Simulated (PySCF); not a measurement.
## Steps of a relaxation of [Tm(NCS)2]+

[Tm(NCS)2]+ (singlet in the valence; each metal's 4f electrons, 12 of them, lie in its core potential, out of spins and levels). PySCF 2.14.0, RKS PBE0, Tm lcecp-1-SVP with ECP58, N def2-SVP, C def2-SVP, S def2-SVP; non-relativistic Hamiltonian with scalar-relativistic core potentials where named; density fitting; no spin-orbit coupling. Origin of the start: template. Columns: position (Å) and force (eV/Å). Energies are counted from the last step; some of the 16 steps are shown. Forces carry noise of the integration grid, about 0.01 to 0.03 eV/Å.

Run from Python with OMP_NUM_THREADS=2. Where DIIS fails, smearing, a level shift and second-order steps follow.
It took 94 s on 2 threads of Intel(R) Xeon(R) Platinum 8488C (Sapphire Rapids), on a shared host, from the converged density of the start.

```xyz
7
step 0  E = 1.191 eV
Tm    0.0000    0.0000   -0.6796     0.00    0.00    2.69
N     2.0967    0.0000    0.2587    -4.75    0.00   -2.26
C     3.1829    0.0000    0.7448     3.68    0.00    1.77
S     4.6524    0.0000    1.4025    -1.87    0.00   -0.85
N    -2.0967    0.0000    0.2587     4.75    0.00   -2.26
C    -3.1829    0.0000    0.7448    -3.68    0.00    1.77
S    -4.6524    0.0000    1.4025     1.87    0.00   -0.85
```

```xyz
7
step 5  E = 0.043 eV
Tm    0.0000    0.0000   -0.8115     0.00    0.00    0.09
N     1.7973    0.0000    0.1941    -0.39    0.00   -0.18
C     2.8644    0.0000    0.7811     0.57    0.00    0.27
S     4.2523    0.0000    1.4969    -0.38    0.00   -0.14
N    -1.7973    0.0000    0.1941     0.39    0.00   -0.18
C    -2.8644    0.0000    0.7811    -0.57    0.00    0.27
S    -4.2523    0.0000    1.4969     0.38    0.00   -0.14
```

```xyz
7
step 10  E = 0.006 eV
Tm    0.0000    0.0000   -1.0559     0.00    0.00    0.03
N     1.7057    0.0000    0.0665     0.25    0.00    0.04
C     2.6886    0.0000    0.7951    -0.18    0.00    0.04
S     3.9289    0.0000    1.7327    -0.06    0.00   -0.10
N    -1.7057    0.0000    0.0665    -0.25    0.00    0.04
C    -2.6886    0.0000    0.7951     0.18    0.00    0.04
S    -3.9289    0.0000    1.7327     0.06    0.00   -0.10
```

**Question.** Where does the relaxation end?

**Answer.** It converges at step 15 in C2v:
```xyz
7
step 15  E = 0
Tm    0.0000    0.0000   -1.1117
N     1.7043    0.0000    0.0136
C     2.6335    0.0000    0.8062
S     3.8253    0.0000    1.8022
N    -1.7043    0.0000    0.0136
C    -2.6335    0.0000    0.8062
S    -3.8253    0.0000    1.8022
```

**Question.** How did the contacts change?

**Answer.** 
```
     contact  start (Å)  end (Å)
Tm1–N2 (NCS)      2.297    2.042
Tm1–N5 (NCS)      2.297    2.042
```


An lcecp potential fixes the number of 4f electrons, so in runs with it no electron can move into or out of that shell.
